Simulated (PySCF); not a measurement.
**29Si chemical shifts**

Theory: shielding tensors at PBE0/pcSseg-1 (GIAO), GFN2-xTB structure, in PySCF (no solvent, non-relativistic, fast rotation and ring inversion assumed for equivalent nuclei, one conformer).

Shieldings were converted by a linear fit to measured shifts: 29Si: δ = 279.94 − 0.822σ (rms 8.9 ppm, 72 shifts, 25.8 ppm with the 6 outliers that the fit left out vs TMS, solution or neat liquid). A few per cent of atoms miss by over 2 rms, more outside the fitted compound classes.

**Question.** Give the 29Si shifts of `CS(=O)(=O)COC[SiH3]`, `[SiH3]C([SiH3])([SiH3])c1ccco1`, `COC[C@@H]1CN[SiH2]C1`.

**Answer.** 
| compound | environment | δ (ppm) |
| --- | --- | --- |
| CS(=O)(=O)COC[SiH3] | silicon bonded to C, 3 H | -67.2 |
| [SiH3]C([SiH3])([SiH3])c1ccco1 | silicon bonded to C, 3 H (×3) | -59.1 |
| COC[C@@H]1CN[SiH2]C1 | silicon bonded to C, N, 2 H, in a 5-membered ring | -27.4 |

**Question.** Order these by 29Si shift, lowest first.
A. [SiH3]N=[P@]12CC[C@H](CC1)C2
B. C=C(CC)[Si@H](N)OC
C. CCS(=O)(=O)OC[SiH3]

**Answer.** C (-73.3 ppm, silicon bonded to C, 3 H), A (-61.7 ppm, silicon bonded to N, 3 H), B (-23.1 ppm, silicon bonded to C, N, O, H).

Cost: 6 timed runs behind this (PBE0/pcSseg-1 NMR shielding; inputs of 18 to 23 atoms) took 44 s to 2.7 min of wall time each (median 66 s), on one thread of various Arm Neoverse processors (where recorded). Some hosts were shared with other jobs.
